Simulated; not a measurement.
The numbers below are computed, except where a source is named.
Question: Species: Db. Configuration: [Rn] 5f14 6d3 7s2 (the NIST ground configuration). Code: a radial shooting solver on a logarithmic mesh with Libxc functionals. Model: scalar-relativistic Kohn-Sham, LDA (Slater exchange, Perdew-Wang correlation), spin-polarised, spherical densities, finite nucleus; open shells are filled with parallel spins first (spin-orbit coupling, left out, can overturn this in heavy ions); Fermi nuclear charge, rms radius 5.96 fm (estimated from 0.836 A^(1/3) + 0.57 fm). Some entries of the table are withheld. Estimate them.

orbital,occ.,eigenvalue (hartree),<r> (bohr),<r^2> (bohr^2)
1s down,1,-5935.488,0.01106,0.0001758
1s up,1,-5935.487,0.01106,0.0001758
2s up,1,-1171.456,0.04638,0.002578
2s down,1,-1171.454,0.04638,0.002578
2p up,3,-918.6475,0.04521,0.002516
2p down,3,-918.6460,0.04521,0.002516
3s up,1,-307.8892,0.1203,0.01662
3s down,1,-307.8886,0.1203,0.01662
3p up,3,-239.6985,0.1279,0.01902
3p down,3,-239.6979,0.1279,0.01902
3d up,5,-192.3248,0.1173,0.01607
3d down,5,-192.3238,0.1173,0.01607
4s up,1,-84.38210,0.2574,0.07478
4s down,1,-84.38079,0.2574,0.07478
4p up,3,-62.24076,0.2837,0.09137
4p down,3,-62.23948,0.2837,0.09137
4d up,5,-44.19871,0.2929,0.09852
4d down,5,-44.19723,0.2929,0.09852
4f up,7,-26.54128,0.2806,0.09110
4f down,7,-26.53993,0.2806,0.09109
5s up,1,-20.23861,0.5151,0.2967
5s down,1,-20.23580,0.5151,0.2967
5p up,3,-12.99651,0.5892,0.3898
5p down,3,-12.99395,0.5892,0.3897
5d up,5,-6.64895,0.6747,0.5166
5d down,5,-6.64597,0.6745,0.5163
6s up,1,-3.09009,1.112,1.380
6s down,1,-3.07179,1.108,1.371
6p up,3,-1.37392,1.418,2.267
6p down,3,-1.33870,1.409,2.238
5f up,7,-0.86282,0.9026,0.9760
5f down,7,-0.85265,0.8973,0.9620
7s up,1,-0.25694,3.074,10.71
7s down,1,-0.21365,3.190,11.60
6d up,3,(1),2.505,7.577
6d down,0,(2),2.640,8.650

Answer: 
(1) 6d up eigenvalue (hartree): -0.13209
(2) 6d down eigenvalue (hartree): -0.08457

Run time: the run behind this needed 2.3 s of wall time on one thread (processor not recorded).
